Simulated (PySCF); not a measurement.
Below is a simulated gas-phase C 1s photoelectron spectrum of `[BH3-][NH2+]C1CCC1`.

Every computed line was given a Gaussian of 0.5 eV full width at half maximum and an area set by the number of equivalent atoms; the highest printed point is 100. Method used: delta-SCF UKS SCAN, pcX-2 on the ionised atom, pcseg-1 elsewhere, spin-free X2C (PySCF 2.14.0).

binding energy (eV), intensity and a bar:
```
    290.3          1 
    290.4          3 #
    290.5          8 ##
    290.6         21 ######
    290.7         43 #############
    290.8         70 #####################
    290.9         93 ############################
    291.0        100 ##############################
    291.1         87 ##########################
    291.2         61 ##################
    291.3         34 ##########
    291.4         16 #####
    291.5          7 ##
    291.6          5 ##
    291.7          9 ###
    291.8         17 #####
    291.9         26 ########
    292.0         33 ##########
    292.1         33 ##########
    292.2         27 ########
    292.3         17 #####
    292.4          9 ###
    292.5          4 #
    292.6          1 
    292.7          0 
    292.8          0
```

Count the maxima, the lines and the sites behind this envelope.

The curve has 2 maxima (at 291.0 and 292.0 eV). Under it lie 3 lines from 3 inequivalent carbon sites. At this width some lines have no maximum of their own.

Decompose the envelope and assign each component. Numbering: `[BH3-:1][NH2+:2][CH:3]1[CH2:4][CH2:5][CH2:6]1`.

```json
{"position (eV)": "290.95", "relative area": "2", "line": "C 1s", "atoms": "C4/C6", "environment": "four-membered-ring carbon"}
{"position (eV)": "291.04", "relative area": "1", "line": "C 1s", "atoms": "C5", "environment": "four-membered-ring carbon"}
{"position (eV)": "292.05", "relative area": "1", "line": "C 1s", "atoms": "C3", "environment": "sp3 carbon bound to nitrogen"}
```

Lowest listed C 1s: C4/C6, bonded to 2 C and 2 H. Highest, 1.10 eV above it: C3, bonded to N, 2 C and H. The widest gap between neighbouring values is 1.01 eV, between 291.04 and 292.05 eV. Summing the Pauling electronegativity differences to the bonded atoms, each weighted by its formal bond order, gives -0.70 for the lowest site and +0.14 for the highest; no listed site has a larger sum than the highest.

Shake-up satellites, vibrational structure and lifetime widths aren't simulated. Topologically equivalent atoms share the value of their first member; where this conformer doesn't relate them by symmetry, their own values could differ. One conformer (not necessarily the lowest) at the PBE0-D3(BJ)/def2-SVP geometry, without solvent, vibrations or thermal averaging.

Time: 75 s of wall time. Hardware: one thread, Arm Neoverse V1, shared host.

Conformer computed: `[BH3-:1][NH2+:2][CH:3]1[CH2:4][CH2:5][CH2:6]1`: B1–N2–C3–C4 -65°.
